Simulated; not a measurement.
Reactions of C2H6Cl2Si, SMILES `C[Si](C)(Cl)Cl`.

Program: an electronic-structure code. Geometries: PBE0-D4/def2-TZVP. ΔE: electronic, gas phase. CCSD(T)/CBS is the MP2 limit (def2-TZVPP, def2-QZVPP) plus CCSD(T) − MP2 in def2-TZVPP, frozen cores. This one scheme is used for every species. Functionals use def2-TZVPP. Elements past krypton have def2 core potentials. For Ge, In, Mg outer-core shells are correlated without core-valence functions, which leaves a few kJ/mol of doubt a bond. Scalar relativity is left out up to krypton. Each species was taken in one conformer, which may not be the lowest.

| reaction | PBE0-D4 (eV) |
| --- | --- |
| `C[Si](C)(Cl)Cl` + `[F][Mg][SH]` → `C[S][Mg][F]` + `C[SiH](Cl)Cl` | 0.90 |
| `C[Si](C)(Cl)Cl` + `CC(O)F` → `CC(C)(O)F` + `C[SiH](Cl)Cl` | 0.38 |
| `C[Si](C)(Cl)Cl` + benzene → `C[Si](Cl)(Cl)c1ccccc1` + CH₄ | -0.03 |
| `C[Si](C)(Cl)Cl` + `O[SiH2][S][GeH3]` → `C[Si](C)(O)Cl` + `Cl[SiH2][S][GeH3]` | 0.00 |
| `C[Si](C)(Cl)Cl` + CH₄ → chlorotrimethylsilane + HCl | 1.12 |
| `C[Si](C)(Cl)Cl` + `[CH3][AlH][SH]` → `[CH3][AlH][S]C` + `C[SiH](Cl)Cl` | 0.80 |
| `C[Si](C)(Cl)Cl` + `[OH][In]([OH])[SH]` → `C[O][In]([OH])[SH]` + `C[SiH](Cl)Cl` | 1.23 |

**Question.** Give the CCSD(T)/CBS values in the same order. (An estimate is asked.)

**Answer.** Computed: 0.91, 0.34, -0.03, -0.01, 1.11, 0.80, 1.24 eV.

Largest T1 diagnostic: 0.016, for `[OH][In]([OH])[SH]`.

Wall-clock times of runs on species here (2 to 18 atoms): PBE0-D4/def2-TZVPP single point (18 runs), 0.2 to 10 s each on 2 to 6 threads, plus one NVIDIA H100 GPU for one of the runs; PBE0-D4/def2-TZVP vibrational analysis (14 runs), 1.5 s to 4.7 min each on 2 to 4 threads. They ran on various AMD EPYC, Arm Neoverse and Intel Xeon processors (where recorded). Some hosts and some GPUs were shared, and the program was a development build.
